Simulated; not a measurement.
Values are calculated unless marked as measured or tabulated.
Minus the highest occupied eigenvalue as an estimate of the ionisation energy, Hs to Hs17+. The LB94 potential has the -1/r tail that LDA and GGA lack but no energy functional. Level of theory: non-relativistic Kohn-Sham, LB94 model potential, spin-polarised, spherical densities, point nucleus; open shells are filled with parallel spins first (spin-orbit coupling, left out, can overturn this in heavy ions); relativity is left out, which matters for an element this heavy (a radial shooting solver on a logarithmic mesh with Libxc functionals).

species      configuration     HOMO  -e(HOMO) (eV)  <r> (bohr)  IE, NIST (eV)       kind
Hs       [Rn] 5f14 6d6 7s2  7s down          7.615        3.52            7.6  semi-emp.
Hs+      [Rn] 5f14 6d5 7s2  7s down         14.866        3.19           18.2  semi-emp.
Hs2+     [Rn] 5f14 6d5 7s1    7s up         24.299        2.94           29.3  semi-emp.
Hs3+     [Rn] 5f14 6d4 7s1    7s up         33.300        2.77           37.7  semi-emp.
Hs4+         [Rn] 5f14 6d4    6d up         54.265        1.72           51.2  semi-emp.
Hs5+         [Rn] 5f14 6d3    6d up         67.356        1.67           64.0  semi-emp.
Hs6+         [Rn] 5f14 6d2    6d up         81.082        1.62           78.1  semi-emp.
Hs7+         [Rn] 5f14 6d1    6d up         95.426        1.57           91.7  semi-emp.
Hs8+             [Rn] 5f14       6p         149.93        1.30            160     theory
Hs9+             [Rn] 5f13  6p down         169.25        1.28            174     theory
Hs10+            [Rn] 5f12  6p down         189.10        1.25            206     theory
Hs11+            [Rn] 5f11  6p down         209.48        1.22            227     theory
Hs12+            [Rn] 5f10  6p down         230.34        1.20            258     theory
Hs13+             [Rn] 5f9  6p down         251.67        1.18            285     theory
Hs14+             [Rn] 5f8  6p down         273.45        1.16            314     theory
Hs15+             [Rn] 5f7  6p down         295.66        1.14            351     theory
Hs16+             [Rn] 5f6  6p down         318.97        1.12            371     theory
Hs17+             [Rn] 5f5  6p down         342.73        1.10            409     theory

Reference values: NIST Atomic Spectra Database (exp. = measured, semi-emp. = semi-empirical, theory = theoretical value adopted there). Relativity is left out here, which matters for elements this heavy. Open shells are spherical and high-spin; term and fine-structure splittings are not resolved.

Run times: 18 timed runs behind this took 0.18 to 2.6 s of wall time each (median 0.2 s), on one thread (processor not recorded).
